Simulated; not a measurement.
Ideal-gas functions of Cl₃HOSi (`O[Si](Cl)(Cl)Cl`) at 400 K and 1 bar, from a frequency run at PBE0-D4/def2-TZVP.

Molar mass 151.45 g/mol, point group Cs (symmetry number 1), electronic degeneracy 1, moments of inertia 273.577, 279.359, 387.647 u Å². Harmonic wavenumbers (cm⁻¹, unscaled): 122, 164, 201, 235, 273, 288, 463, 612, 618, 823, 970, 3911.

Use S(trans) = R[1.5 ln M + 2.5 ln T − 1.1517]; rotational temperatures θ = 24.2544 K / I; S(rot) = R[ln(√π/σ · √(T³/θAθBθC)) + 1.5]; for each mode x = 1.438777 ν̃/T, S = R[x/(eˣ − 1) − ln(1 − e⁻ˣ)] and H = RT x/(eˣ − 1); 1 cm⁻¹ = 0.0119627 kJ/mol; R = 8.31446 J/(mol·K).

Problem. By hand: the entropy, in J/(mol·K).

Solution. Translation 177.6. Rotation: θ = 0.0887, 0.0868, 0.0626 K, giving 123.7. Vibration, mode by mode: 15.23, 12.82, 11.19, 9.96, 8.79, 8.38, 4.97, 3.25, 3.20, 1.79, 1.17, 0.00, in all 80.8. Electronic 0.0. Sum 382.1 J/(mol·K).

Problem. By hand: H − E and G − E in kJ/mol, counted from the electronic energy.

Solution. Zero-point energy ½ × 8680 × 0.0119627 = 51.9; thermal vibration 17.3; translation, rotation and pV give 4 RT = 13.3. H − E = 82.5 kJ/mol, and G − E = 82.5 − 400 × 382.1/1000 = -70.3 kJ/mol.

Vibration gives 21 % of the entropy, 15.2 J/(mol·K) of it from the mode under 150 cm⁻¹: soft modes count most, and the harmonic formula is weakest for them. The sum counts one conformer and one mirror image; others add a mixing term.

Wall-clock times of runs on this molecule (6 atoms): PBE0-D4/def2-TZVP relaxation, 41 s; PBE0-D4/def2-TZVP vibrational analysis, 2.7 min. They ran on 2 threads (processor not recorded). The program was a development build.
